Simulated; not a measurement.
Reactions of Cl2FH3Si2, SMILES `F[SiH2][SiH](Cl)Cl`.

Gas-phase electronic energies from the program, PBE0-D4/def2-TZVP geometries. CCSD(T)/CBS is the MP2 limit (def2-TZVPP, def2-QZVPP) plus CCSD(T) − MP2 in def2-TZVPP, frozen cores. This one scheme is used for every species. Functionals use def2-TZVPP. Open shells (•) are unrestricted, without spin–orbit coupling. For Ge outer-core shells are correlated without core-valence functions, which leaves a few kJ/mol of doubt a bond. Scalar relativity is left out up to krypton. One conformer a species, not always the lowest.

| reaction | r2SCAN-D4 (kcal/mol) | ωB97X-V (kcal/mol) | CCSD(T)/CBS(def2) (kcal/mol) |
| --- | --- | --- | --- |
| `F[SiH2][SiH](Cl)Cl` + `NC[SiH3]` → `F[SiH2]NC[SiH3]` + dichlorosilane | -18.4 | -18.9 | -19.6 |
| `F[SiH2][SiH](Cl)Cl` → `F[SiH](Cl)Cl` + `[SiH2]` | 54.7 | 52.5 | 49.7 |
| `F[SiH2][SiH](Cl)Cl` + CH₃NH₂ → `NC[SiH](Cl)Cl` + `F[SiH3]` | -2.6 | -2.8 | -3.1 |
| `F[SiH2][SiH](Cl)Cl` + `OC(F)(F)F` → `FC(F)(F)O[SiH](Cl)Cl` + `F[SiH3]` | -23.7 | -24.3 | -24.9 |
| `F[SiH2][SiH](Cl)Cl` + `[BH2][GeH2][OH]` → `[BH2][GeH2][O][SiH2]F` + dichlorosilane | -32.1 | -32.7 | -33.8 |
| `F[SiH2][SiH](Cl)Cl` + `C=C[SiH2]S` → `C=C[SiH2]S[SiH](Cl)Cl` + `F[SiH3]` | -19.2 | -19.0 | -20.3 |
| `F[SiH2][SiH](Cl)Cl` + `N=C(N)S` → `N=C(S)N[SiH2]F` + dichlorosilane | -18.2 | -18.7 | -20.0 |
| `F[SiH2][SiH](Cl)Cl` + `C#N` → `N#C[SiH](Cl)[SiH2]F` + HCl | 15.4 | 15.4 | 15.4 |
| `F[SiH2][SiH](Cl)Cl` → `Cl[SiH]Cl`• + `F[SiH2]`• | 72.4 | 80.3 | 80.2 |
| `F[SiH2][SiH](Cl)Cl` → `Cl[Si]Cl` + `F[SiH3]` | 35.3 | 35.1 | 32.1 |

Largest T1 diagnostic: 0.014, for `F[SiH2]`•.

Wall-clock times of runs on species here (2 to 13 atoms): PBE0-D4/def2-TZVPP single point (23 runs), 0.2 to 6.5 s each on 2 to 4 threads, plus one NVIDIA H100 GPU for 2 of the runs; PBE0-D4/def2-TZVP vibrational analysis (17 runs), 0.9 s to 3.6 min each on 2 to 4 threads. They ran on various AMD EPYC, Arm Neoverse and Intel Xeon processors (where recorded). Some hosts and some GPUs were shared, so the times are rough. The program was a development build.
